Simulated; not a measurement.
Consider the ligand exchange at a B–C bond: `CC(F)BF` + `BO` → `BOBF` + `CCF`.

Gas-phase electronic energies from the program, PBE0-D4/def2-TZVP geometries. CCSD(T)/CBS adds triple-zeta CCSD(T) − MP2 to the extrapolated MP2 energy (def2 sets, frozen cores). This one scheme is used for every species. Functionals use def2-TZVPP. B3LYP here is the variant with VWN-RPA as its local correlation; programs differ in this. Each species was taken in one conformer, which may not be the lowest.

`CC(F)BF`:

```xyz
10

C    -0.368   -0.542    0.987
C     0.459    0.368    0.098
F     1.804    0.010    0.202
B     0.000    0.343   -1.406
F    -1.231    0.743   -1.678
H    -0.021   -0.480    2.020
H    -0.295   -1.582    0.661
H    -1.418   -0.243    0.954
H     0.379    1.400    0.474
H     0.691   -0.017   -2.314
```

`BO`:

Cartesian coordinates in Å:
```
B -0.313 -0.099 -0.263
O 0.639 0.683 0.281
H -0.953 0.372 -1.157
H -0.497 -1.215 0.145
H 1.123 0.259 0.994
```

`BOBF`:

```xyz
7

B     0.669    0.852   -0.585
O    -0.531    0.260   -0.329
B    -0.715   -0.788    0.522
F    -1.941   -1.247    0.659
H     1.661    0.450   -0.044
H     0.677    1.765   -1.356
H     0.179   -1.292    1.133
```

`CCF`:

Cartesian coordinates in Å:
```
C 0.068 -0.764 -0.068
C -0.023 0.735 0.007
F -0.816 1.111 1.081
H 0.694 -1.055 -0.916
H -0.921 -1.205 -0.203
H 0.511 -1.171 0.842
H -0.475 1.157 -0.896
H 0.961 1.192 0.152
```

```
             level  ΔE (kJ/mol)  difference from CCSD(T)/CBS
            PBE-D4       -118.1                         11.3
         r2SCAN-D4       -127.8                          1.6
           PBE0-D4       -124.4                          5.0
          B3LYP-D4       -129.6                         -0.2
           ωB97X-V       -126.2                          3.2
           ωB97M-V       -126.6                          2.8
            B2PLYP       -132.5                         -3.1
               PBE       -119.6                          9.8
            r2SCAN       -128.3                          1.1
              PBE0       -125.6                          3.8
             B3LYP       -131.8                         -2.4
     HF/def2-TZVPP       -149.3                        -19.9
    MP2/def2-TZVPP       -131.9                         -2.5
SCS-MP2/def2-TZVPP       -133.6                         -4.2
   CCSD/def2-TZVPP       -131.8                         -2.4
CCSD(T)/def2-TZVPP       -129.6                         -0.2
     HF/def2-QZVPP       -150.7                        -21.3
    MP2/def2-QZVPP       -132.3                         -2.9
SCS-MP2/def2-QZVPP       -134.0                         -4.6
      HF/CBS(def2)       -150.9                        -21.5
     MP2/CBS(def2)       -131.8                         -2.4
    CCSD/CBS(def2)       -131.6                         -2.2
       CCSD(T)/CBS       -129.4                            0
```

Largest T1 diagnostic among the species: 0.014.

From PBE to PBE0 (25 % exact exchange), in def2-TZVPP and without D4, ΔE moves by −6.1 kJ/mol. In def2-TZVPP, CCSD(T) changes the Hartree–Fock value by +19.7 kJ/mol (the triples alone add +2.2 kJ/mol) and MP2 changes it by +17.3 kJ/mol.

CCSD(T)/CBS has its own doubt, a few kJ/mol and more with outer-core shells, so smaller differences from it don't rank the levels.

Wall-clock times of runs on species here (5 to 10 atoms): PBE-D4/def2-TZVPP single point (4 runs), 0.75 to 1.7 s each on 2 to 4 threads; B3LYP-D4/def2-TZVPP single point (4 runs), 0.85 to 2.6 s each on 2 to 4 threads; wB97X-V/def2-TZVPP single point (4 runs), 2.3 to 4.9 s each on 2 to 4 threads; MP2/def2-QZVPP single point (3 runs), 9.5 to 14 s each on 2 to 4 threads; CCSD(T)/def2-TZVPP single point (4 runs), 2.5 to 90 s each on 2 to 4 threads; CCSD(T)/def2-QZVPP single point, 37 s on 2 threads. They ran on Arm Neoverse V1 or Arm Neoverse V2 (where recorded). Some hosts were shared, so the times are rough. The program was a development build.
